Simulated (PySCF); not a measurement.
## (Z)-3-methyl-2-hexene, C$_{7}$H$_{14}$

Geometry:
```csv
atom,x (Å),y (Å),z (Å)
C1,-2.422,-0.748,0.547
C2,-1.823,0.589,0.255
C3,-0.637,0.841,-0.323
C4,-0.163,2.249,-0.535
C5,0.321,-0.237,-0.761
C6,1.331,-0.620,0.323
C7,2.342,-1.656,-0.140
H8,-2.565,-0.887,1.632
H9,-3.421,-0.845,0.088
H10,-1.803,-1.581,0.186
H11,-2.428,1.453,0.557
H12,-0.866,2.988,-0.123
H13,-0.030,2.462,-1.610
H14,0.820,2.414,-0.062
H15,-0.225,-1.141,-1.075
H16,0.871,0.110,-1.653
H17,0.780,-0.994,1.203
H18,1.859,0.287,0.666
H19,1.842,-2.584,-0.464
H20,2.931,-1.286,-0.994
H21,3.048,-1.922,0.662
```

Computed, not measured: PySCF 2.14.0, TDDFT CAM-B3LYP/aug-cc-pVDZ excited states, vertical, gas phase. Geometry: PBE0-D3(BJ)/def2-SVP.

Q: How strongly do the lowest singlets absorb one photon, and two photons of half the energy?

A: δ for parallel linear polarisation; σ at the peak of a Lorentzian of half width 0.1 eV, single beam; Ω is circular over linear.
```csv
state,E (eV),f,photon λ (nm),δ (au),σ (GM),Ω,main
S1,5.81,0.003,427,24.9,0.31,0.91,"HOMO→LUMO 0.70, HOMO→LUMO+2 0.20"
S2,6.32,0.010,392,53.8,0.79,1.47,"HOMO→LUMO+1 0.71, HOMO→LUMO+3 0.09"
S3,6.38,0.055,389,85.2,1.27,0.96,"HOMO→LUMO+3 0.56, HOMO→LUMO+1 0.19"
S4,6.49,0.004,382,23.6,0.36,1.47,"HOMO→LUMO+2 0.38, HOMO→LUMO+3 0.17"
S5,6.86,0.313,361,29.8,0.52,0.19,"HOMO→LUMO+9 0.41, HOMO→LUMO+6 0.26"
S6,7.01,0.024,354,14.8,0.27,1.46,"HOMO→LUMO+4 0.47, HOMO→LUMO+2 0.11"
```

Among these, the strongest one-photon state is S5, the strongest two-photon state S3, with a dipole change of 3.1 D (relaxed, norm of the difference vector).

Timing: the PySCF run behind this (21 atoms in its input) took 2.1 min on one thread of Arm Neoverse V1. The host was shared with other jobs.
